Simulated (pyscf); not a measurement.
# Hydrogen shift: O=SiH–OH → O=SiH–OH

Gas phase, singlet surface, charge 0. Bonds broken: O1–H5. Bonds formed: O3–H5. PySCF, gas phase, ωB97X-D3(BJ)/def2-SVP geometries. MP2 and CC: frozen core, UHF for open shells. ΔMP2 is the change of the MP2 total energy from the triple- to the quadruple-zeta basis.

Transition state (Å):

```xyz
5

O     -0.1499    -0.4256     1.0280
Si    -1.4264    -0.5514     0.1031
O     -1.0397    -1.9094    -0.6086
H     -2.6018     0.3190    -0.0470
H     -0.0932    -1.5385     0.2747
```

One imaginary mode, 1827i cm⁻¹; descent along it reached the two sides named.

```csv
bond,change,reactant side (Å),saddle,product side
O1–H5,breaks,0.966,1.345,3.0
O3–H5,forms,3.0,1.347,0.966
```

Electronic energies relative to the reactant's lowest minimum found (eV):

| level | barrier | reaction energy | reverse barrier |
|---|---|---|---|
| ωB97X-D3(BJ)/def2-TZVP | 1.91 | 0.00 | 1.91 |
| PBE/def2-TZVP | 1.59 | 0.00 | 1.59 |
| r²SCAN/def2-TZVP | 1.73 | 0.00 | 1.73 |
| B3LYP-D3(BJ)/def2-TZVP | 1.87 | 0.00 | 1.87 |
| PBE0-D3(BJ)/def2-TZVP | 1.79 | 0.00 | 1.79 |
| M06-2X/def2-TZVP | 1.87 | 0.00 | 1.87 |
| ωB97M-D3(BJ)/def2-TZVP | 1.87 | 0.00 | 1.87 |
| HF/def2-TZVP | 2.46 | 0.00 | 2.46 |
| MP2/def2-QZVPP | 1.83 | 0.00 | 1.83 |
| CCSD/def2-TZVPP | 2.03 | 0.00 | 2.03 |
| CCSD(T)/def2-TZVPP | 1.91 | 0.00 | 1.91 |
| CCSD(T)/def2-TZVPP + ΔMP2(QZVPP) | 1.90 | 0.00 | 1.90 |

With CCSD(T)/def2-TZVPP + ΔMP2(QZVPP) energies and thermal terms (ideal gas, 1 atm, RRHO with modes under 100 cm⁻¹ raised to 100, one conformer, R ln 2 for rigid chiral ones), in eV:

```tsv
T (K)	ΔH‡	ΔG‡	ΔH	ΔG
298	1.78	1.81	0.00	0.00
600	1.75	1.86	0.00	0.00
900	1.73	1.92	0.00	0.00
1200	1.71	1.98	0.00	0.00
```

At the saddle the migrating H also lies close to Si, a contact that neither side keeps; this comes with the four-membered O–Si–O–H ring of the shift. This is the saddle that the search found; another between the same sides may lie lower. The CCSD(T) − MP2 part came from the unnamed code, without density fitting, on the same reference.
